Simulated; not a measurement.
# Molecular dynamics of BF$_{3}$H$_{3}$Si

input.yaml

```yaml
crystal:
  periodic: [false, false, false]
  atoms:
    - { symbol: H, position_ang: [0.4401, 0.7601, 1.0501] }
    - { symbol: B, position_ang: [-0.9587, 0.4802, 0.5508] }
    - { symbol: Si, position_ang: [0.5164, -0.3722, -0.4441] }
    - { symbol: F, position_ang: [1.4498, -1.3998, 0.3358] }
    - { symbol: F, position_ang: [1.5235, 0.6013, -1.1996] }
    - { symbol: F, position_ang: [0.0316, -1.304, -1.6576] }
    - { symbol: H, position_ang: [-1.5617, -0.1993, 1.2838] }
    - { symbol: H, position_ang: [-1.4408, 1.4337, 0.0808] }
magnetization:
  spin_polarized: true
  initial_magnetization: 1
basis:
  gaussian: { orbitals: STO-3G }
hamiltonian:
  xc: pbe
md:
  timestep: 0.5
  n_steps: 150
  ensemble: nve
  temperature: 300.0
  initial_velocities: maxwell_boltzmann
  seed: 394336
```

Launched with:

```bash
$ dft run input.yaml --threads 1 --pin off --max-ram 2048MiB --backend cpu --events-out ev --progress --plain --runs-dir out
```

It starts from a rough guess of a transition structure, not a stationary point.

Output, in part (one step line in 2, the closing report, with atoms numbered from 0):

```
md step     0: t =     0.00 fs  T =   300.0 K  F+E_penalty+E_count = -16520.33406254 eV  E_kin = 0.232668 eV  conserved = -16520.10139455 eV  (77 SCF iters)
md step     2: t =     1.00 fs  T =   390.5 K  F+E_penalty+E_count = -16520.40428215 eV  E_kin = 0.302843 eV  conserved = -16520.10143958 eV  (25 SCF iters)
md step     4: t =     2.00 fs  T =   579.0 K  F+E_penalty+E_count = -16520.55079293 eV  E_kin = 0.449060 eV  conserved = -16520.10173247 eV  (29 SCF iters)
md step     6: t =     3.00 fs  T =   838.4 K  F+E_penalty+E_count = -16520.75324336 eV  E_kin = 0.650226 eV  conserved = -16520.10301692 eV  (29 SCF iters)
md step     8: t =     4.00 fs  T =  1072.8 K  F+E_penalty+E_count = -16520.93744960 eV  E_kin = 0.831996 eV  conserved = -16520.10545353 eV  (26 SCF iters)
md step    10: t =     5.00 fs  T =  1126.5 K  F+E_penalty+E_count = -16520.98047425 eV  E_kin = 0.873651 eV  conserved = -16520.10682348 eV  (27 SCF iters)
md step    12: t =     6.00 fs  T =   970.0 K  F+E_penalty+E_count = -16520.85487164 eV  E_kin = 0.752283 eV  conserved = -16520.10258862 eV  (28 SCF iters)
md step    14: t =     7.00 fs  T =   932.8 K  F+E_penalty+E_count = -16520.82197032 eV  E_kin = 0.723450 eV  conserved = -16520.09852039 eV  (27 SCF iters)
md step    16: t =     8.00 fs  T =  1262.5 K  F+E_penalty+E_count = -16521.08282840 eV  E_kin = 0.979131 eV  conserved = -16520.10369723 eV  (27 SCF iters)
md step    18: t =     9.00 fs  T =  1636.6 K  F+E_penalty+E_count = -16521.37650854 eV  E_kin = 1.269296 eV  conserved = -16520.10721233 eV  (28 SCF iters)
md step    20: t =    10.00 fs  T =  1762.5 K  F+E_penalty+E_count = -16521.47303803 eV  E_kin = 1.366935 eV  conserved = -16520.10610338 eV  (28 SCF iters)
md step    22: t =    11.00 fs  T =  1670.5 K  F+E_penalty+E_count = -16521.39976339 eV  E_kin = 1.295606 eV  conserved = -16520.10415693 eV  (29 SCF iters)
md step    24: t =    12.00 fs  T =  1498.4 K  F+E_penalty+E_count = -16521.26471450 eV  E_kin = 1.162119 eV  conserved = -16520.10259586 eV  (29 SCF iters)
md step    26: t =    13.00 fs  T =  1371.5 K  F+E_penalty+E_count = -16521.16529144 eV  E_kin = 1.063670 eV  conserved = -16520.10162167 eV  (29 SCF iters)
md step    28: t =    14.00 fs  T =  1371.7 K  F+E_penalty+E_count = -16521.16530790 eV  E_kin = 1.063857 eV  conserved = -16520.10145084 eV  (28 SCF iters)
md step    30: t =    15.00 fs  T =  1513.7 K  F+E_penalty+E_count = -16521.27660937 eV  E_kin = 1.173982 eV  conserved = -16520.10262746 eV  (28 SCF iters)
md step    32: t =    16.00 fs  T =  1703.3 K  F+E_penalty+E_count = -16521.42684827 eV  E_kin = 1.321010 eV  conserved = -16520.10583840 eV  (27 SCF iters)
md step    34: t =    17.00 fs  T =  1709.4 K  F+E_penalty+E_count = -16521.43542712 eV  E_kin = 1.325775 eV  conserved = -16520.10965210 eV  (27 SCF iters)
md step    36: t =    18.00 fs  T =  1333.4 K  F+E_penalty+E_count = -16521.14062666 eV  E_kin = 1.034111 eV  conserved = -16520.10651592 eV  (29 SCF iters)
md step    38: t =    19.00 fs  T =   893.0 K  F+E_penalty+E_count = -16520.79016939 eV  E_kin = 0.692566 eV  conserved = -16520.09760294 eV  (28 SCF iters)
md step    40: t =    20.00 fs  T =   939.5 K  F+E_penalty+E_count = -16520.83170550 eV  E_kin = 0.728653 eV  conserved = -16520.10305269 eV  (29 SCF iters)
md step    42: t =    21.00 fs  T =  1164.2 K  F+E_penalty+E_count = -16521.01136952 eV  E_kin = 0.902919 eV  conserved = -16520.10845072 eV  (28 SCF iters)
md step    44: t =    22.00 fs  T =  1141.5 K  F+E_penalty+E_count = -16520.99104618 eV  E_kin = 0.885269 eV  conserved = -16520.10577765 eV  (29 SCF iters)
md step    46: t =    23.00 fs  T =   969.5 K  F+E_penalty+E_count = -16520.85509208 eV  E_kin = 0.751897 eV  conserved = -16520.10319486 eV  (28 SCF iters)
md step    48: t =    24.00 fs  T =   825.7 K  F+E_penalty+E_count = -16520.74285826 eV  E_kin = 0.640359 eV  conserved = -16520.10249879 eV  (28 SCF iters)
md step    50: t =    25.00 fs  T =   771.4 K  F+E_penalty+E_count = -16520.70064124 eV  E_kin = 0.598287 eV  conserved = -16520.10235391 eV  (28 SCF iters)
md step    52: t =    26.00 fs  T =   817.6 K  F+E_penalty+E_count = -16520.73651633 eV  E_kin = 0.634131 eV  conserved = -16520.10238558 eV  (29 SCF iters)
md step    54: t =    27.00 fs  T =   950.6 K  F+E_penalty+E_count = -16520.84087393 eV  E_kin = 0.737277 eV  conserved = -16520.10359661 eV  (29 SCF iters)
md step    56: t =    28.00 fs  T =  1072.2 K  F+E_penalty+E_count = -16520.93796625 eV  E_kin = 0.831547 eV  conserved = -16520.10641880 eV  (28 SCF iters)
md step    58: t =    29.00 fs  T =  1003.3 K  F+E_penalty+E_count = -16520.88556573 eV  E_kin = 0.778155 eV  conserved = -16520.10741094 eV  (28 SCF iters)
md step    60: t =    30.00 fs  T =   755.9 K  F+E_penalty+E_count = -16520.68801093 eV  E_kin = 0.586233 eV  conserved = -16520.10177817 eV  (26 SCF iters)
md step    62: t =    31.00 fs  T =   727.2 K  F+E_penalty+E_count = -16520.66470167 eV  E_kin = 0.563994 eV  conserved = -16520.10070780 eV  (27 SCF iters)
md step    64: t =    32.00 fs  T =   978.2 K  F+E_penalty+E_count = -16520.86615558 eV  E_kin = 0.758625 eV  conserved = -16520.10753098 eV  (27 SCF iters)
md step    66: t =    33.00 fs  T =  1072.4 K  F+E_penalty+E_count = -16520.93910322 eV  E_kin = 0.831707 eV  conserved = -16520.10739585 eV  (28 SCF iters)
md step    68: t =    34.00 fs  T =   942.5 K  F+E_penalty+E_count = -16520.83454449 eV  E_kin = 0.730935 eV  conserved = -16520.10360910 eV  (28 SCF iters)
md step    70: t =    35.00 fs  T =   821.9 K  F+E_penalty+E_count = -16520.73939637 eV  E_kin = 0.637464 eV  conserved = -16520.10193259 eV  (29 SCF iters)
md step    72: t =    36.00 fs  T =   831.9 K  F+E_penalty+E_count = -16520.74793452 eV  E_kin = 0.645156 eV  conserved = -16520.10277830 eV  (28 SCF iters)
md step    74: t =    37.00 fs  T =   920.4 K  F+E_penalty+E_count = -16520.81723101 eV  E_kin = 0.713811 eV  conserved = -16520.10341968 eV  (27 SCF iters)
md step    76: t =    38.00 fs  T =  1033.0 K  F+E_penalty+E_count = -16520.90430568 eV  E_kin = 0.801124 eV  conserved = -16520.10318212 eV  (28 SCF iters)
md step    78: t =    39.00 fs  T =  1168.4 K  F+E_penalty+E_count = -16521.01002421 eV  E_kin = 0.906128 eV  conserved = -16520.10389623 eV  (27 SCF iters)
md step    80: t =    40.00 fs  T =  1271.8 K  F+E_penalty+E_count = -16521.09226623 eV  E_kin = 0.986338 eV  conserved = -16520.10592814 eV  (27 SCF iters)
md step    82: t =    41.00 fs  T =  1235.4 K  F+E_penalty+E_count = -16521.06341699 eV  E_kin = 0.958092 eV  conserved = -16520.10532466 eV  (26 SCF iters)
md step    84: t =    42.00 fs  T =  1163.3 K  F+E_penalty+E_count = -16521.00254141 eV  E_kin = 0.902221 eV  conserved = -16520.10032017 eV  (26 SCF iters)
md step    86: t =    43.00 fs  T =  1360.1 K  F+E_penalty+E_count = -16521.15843667 eV  E_kin = 1.054824 eV  conserved = -16520.10361240 eV  (26 SCF iters)
md step    88: t =    44.00 fs  T =  1603.3 K  F+E_penalty+E_count = -16521.35466373 eV  E_kin = 1.243491 eV  conserved = -16520.11117268 eV  (25 SCF iters)
md step    90: t =    45.00 fs  T =  1414.8 K  F+E_penalty+E_count = -16521.20582345 eV  E_kin = 1.097251 eV  conserved = -16520.10857209 eV  (26 SCF iters)
md step    92: t =    46.00 fs  T =   958.8 K  F+E_penalty+E_count = -16520.84462358 eV  E_kin = 0.743632 eV  conserved = -16520.10099124 eV  (26 SCF iters)
md step    94: t =    47.00 fs  T =   754.3 K  F+E_penalty+E_count = -16520.68487851 eV  E_kin = 0.585021 eV  conserved = -16520.09985705 eV  (26 SCF iters)
md step    96: t =    48.00 fs  T =   897.4 K  F+E_penalty+E_count = -16520.80017499 eV  E_kin = 0.695957 eV  conserved = -16520.10421843 eV  (26 SCF iters)
md step    98: t =    49.00 fs  T =  1089.2 K  F+E_penalty+E_count = -16520.95037286 eV  E_kin = 0.844768 eV  conserved = -16520.10560443 eV  (26 SCF iters)
md step   100: t =    50.00 fs  T =  1181.1 K  F+E_penalty+E_count = -16521.02054225 eV  E_kin = 0.915978 eV  conserved = -16520.10456455 eV  (26 SCF iters)
md step   102: t =    51.00 fs  T =  1213.3 K  F+E_penalty+E_count = -16521.04535719 eV  E_kin = 0.940989 eV  conserved = -16520.10436827 eV  (26 SCF iters)
md step   104: t =    52.00 fs  T =  1207.0 K  F+E_penalty+E_count = -16521.04099332 eV  E_kin = 0.936108 eV  conserved = -16520.10488497 eV  (26 SCF iters)
md step   106: t =    53.00 fs  T =  1166.9 K  F+E_penalty+E_count = -16521.00825172 eV  E_kin = 0.905011 eV  conserved = -16520.10324046 eV  (26 SCF iters)
md step   108: t =    54.00 fs  T =  1238.0 K  F+E_penalty+E_count = -16521.06147912 eV  E_kin = 0.960114 eV  conserved = -16520.10136497 eV  (26 SCF iters)
md step   110: t =    55.00 fs  T =  1518.8 K  F+E_penalty+E_count = -16521.28396879 eV  E_kin = 1.177890 eV  conserved = -16520.10607895 eV  (26 SCF iters)
md step   112: t =    56.00 fs  T =  1691.0 K  F+E_penalty+E_count = -16521.42176302 eV  E_kin = 1.311448 eV  conserved = -16520.11031504 eV  (26 SCF iters)
md step   114: t =    57.00 fs  T =  1467.2 K  F+E_penalty+E_count = -16521.24440492 eV  E_kin = 1.137908 eV  conserved = -16520.10649665 eV  (27 SCF iters)
md step   116: t =    58.00 fs  T =  1095.7 K  F+E_penalty+E_count = -16520.95045928 eV  E_kin = 0.849761 eV  conserved = -16520.10069827 eV  (28 SCF iters)
md step   118: t =    59.00 fs  T =   960.2 K  F+E_penalty+E_count = -16520.84673492 eV  E_kin = 0.744656 eV  conserved = -16520.10207925 eV  (29 SCF iters)
md step   120: t =    60.00 fs  T =   988.2 K  F+E_penalty+E_count = -16520.87213321 eV  E_kin = 0.766378 eV  conserved = -16520.10575479 eV  (29 SCF iters)
md step   122: t =    61.00 fs  T =   920.0 K  F+E_penalty+E_count = -16520.81860758 eV  E_kin = 0.713530 eV  conserved = -16520.10507773 eV  (29 SCF iters)
md step   124: t =    62.00 fs  T =   760.9 K  F+E_penalty+E_count = -16520.69293490 eV  E_kin = 0.590126 eV  conserved = -16520.10280911 eV  (30 SCF iters)
md step   126: t =    63.00 fs  T =   658.8 K  F+E_penalty+E_count = -16520.61286246 eV  E_kin = 0.510907 eV  conserved = -16520.10195581 eV  (29 SCF iters)
md step   128: t =    64.00 fs  T =   681.8 K  F+E_penalty+E_count = -16520.63157273 eV  E_kin = 0.528768 eV  conserved = -16520.10280508 eV  (29 SCF iters)
md step   130: t =    65.00 fs  T =   785.1 K  F+E_penalty+E_count = -16520.71257281 eV  E_kin = 0.608885 eV  conserved = -16520.10368811 eV  (29 SCF iters)
md step   132: t =    66.00 fs  T =   926.2 K  F+E_penalty+E_count = -16520.82156827 eV  E_kin = 0.718327 eV  conserved = -16520.10324116 eV  (29 SCF iters)
md step   134: t =    67.00 fs  T =  1129.4 K  F+E_penalty+E_count = -16520.98044445 eV  E_kin = 0.875903 eV  conserved = -16520.10454123 eV  (29 SCF iters)
md step   136: t =    68.00 fs  T =  1297.8 K  F+E_penalty+E_count = -16521.11424502 eV  E_kin = 1.006539 eV  conserved = -16520.10770565 eV  (29 SCF iters)
md step   138: t =    69.00 fs  T =  1257.2 K  F+E_penalty+E_count = -16521.08028829 eV  E_kin = 0.975021 eV  conserved = -16520.10526685 eV  (28 SCF iters)
md step   140: t =    70.00 fs  T =  1174.5 K  F+E_penalty+E_count = -16521.01226849 eV  E_kin = 0.910920 eV  conserved = -16520.10134884 eV  (29 SCF iters)
md step   142: t =    71.00 fs  T =  1278.7 K  F+E_penalty+E_count = -16521.09641775 eV  E_kin = 0.991715 eV  conserved = -16520.10470312 eV  (28 SCF iters)
md step   144: t =    72.00 fs  T =  1369.3 K  F+E_penalty+E_count = -16521.16881873 eV  E_kin = 1.061986 eV  conserved = -16520.10683319 eV  (28 SCF iters)
md step   146: t =    73.00 fs  T =  1274.0 K  F+E_penalty+E_count = -16521.09253310 eV  E_kin = 0.988049 eV  conserved = -16520.10448458 eV  (28 SCF iters)
md step   148: t =    74.00 fs  T =  1121.3 K  F+E_penalty+E_count = -16520.97166934 eV  E_kin = 0.869642 eV  conserved = -16520.10202686 eV  (28 SCF iters)
md step   150: t =    75.00 fs  T =  1085.2 K  F+E_penalty+E_count = -16520.94312638 eV  E_kin = 0.841672 eV  conserved = -16520.10145414 eV  (108 SCF iters)
Total energy: -16520.94314177 eV, -607.1334621625 hartree
Atom 0 at     0.088651     1.146132     1.311775 Å, force    -1.673589    -0.622941    -0.473862 eV/Å
Atom 1 at    -0.815431     0.550167     0.683596 Å, force    -3.505854    -1.374862    -0.589040 eV/Å
Atom 2 at     0.502753    -0.391424    -0.519565 Å, force     0.568118    -1.022555     0.062612 eV/Å
Atom 3 at     1.449033    -1.408252     0.449939 Å, force    -0.398167     0.514235    -0.630121 eV/Å
Atom 4 at     1.569608     0.709430    -1.178965 Å, force    -0.176420    -0.297478    -0.073328 eV/Å
Atom 5 at    -0.042863    -1.398299    -1.748827 Å, force     0.224718     0.526879     0.401992 eV/Å
Atom 6 at    -1.545239    -0.536796     1.044778 Å, force     2.531939     2.280366    -0.027705 eV/Å
Atom 7 at    -1.713149     1.069085    -0.084127 Å, force     2.429255    -0.003644     1.329451 eV/Å
Dipole moment:     0.403013    -0.242433    -0.343664 e Å
```

All steps were run. The conserved energy stayed within 1.2 meV per atom of its start (net change -0.0074 meV per atom), so the integration is sound. The system heated up, since it started high on the potential surface and ran downhill. A run of 0.075 ps of so small a system gives no equilibrium averages. Limits of this set-up: minimal basis.

The step under study would form H1–Si3 and break H1–B2. These pairs go: H1–Si3 1.88 → 2.43 Å, H1–B2 1.51 → 1.25 Å. In the last frame they stand as before the step (other bonds may differ from the relaxed reactants and products). It ends as one piece, BF3H3Si. Pairs count as bonded within 1.25 times the sum of covalent radii (0.12 Å more for H–H).

Last frame:

```xyz
8
Properties=species:S:1:pos:R:3
H 0.089 1.146 1.312
B -0.815 0.550 0.684
Si 0.503 -0.391 -0.520
F 1.449 -1.408 0.450
F 1.570 0.709 -1.179
F -0.043 -1.398 -1.749
H -1.545 -0.537 1.045
H -1.713 1.069 -0.084
```

The run took 3.8 min on 1 thread of Intel(R) Xeon(R) Platinum 8488C (Sapphire Rapids) (shared host), peak memory 0.12 GiB.
